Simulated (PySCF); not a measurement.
Two-component Hartree-Fock for Po(83+) (polonium, charge +83)

Start: 1s1; 1s1/2 filled at m_j = +1/2. Calculated with PySCF 2.14 in an uncontracted even-tempered set (14 s from 320 bohr⁻², ratio 2.4; 12 p from 420 bohr⁻², ratio 2.4; 3 d from 1300 bohr⁻², ratio 2.6; 3 f from 1900 bohr⁻², ratio 2.6): generalised Hartree-Fock with the X2C-1e Hamiltonian and a Gaussian nucleus; one run each with spin-orbit coupling (SO) switched off, then screened by Boettger's factors.

| spinor shell | electrons | ε, spin-free (eV) | ε, screened SO (eV) | weight of nominal j (screened SO) | rms radius, screened SO (bohr) |
| --- | --- | --- | --- | --- | --- |
| 1s1/2 | 1 | -107176.0 | -107176.0 | 1.000 | 0.0172 |

| quantity | spin-free | screened SO |
| --- | --- | --- |
| E (hartree) | -3938.64702 | -3938.64702 |
| M_J | 1/2 | 1/2 |
| ⟨J²⟩ | 0.750 | 0.750 |
| ⟨L²⟩ | 0.000 | 0.000 |
| ⟨S²⟩ | 0.750 | 0.750 |

Breit and QED terms are absent; they matter most for the inner s and p1/2 levels.

Densities and radii are taken from the X2C orbitals without a picture-change correction, which distorts them close to the nucleus.

Without spin-orbit coupling the j labels of p, d and f shells carry no meaning; the spin-free column gives the mean over the occupied spinors of each nl shell.
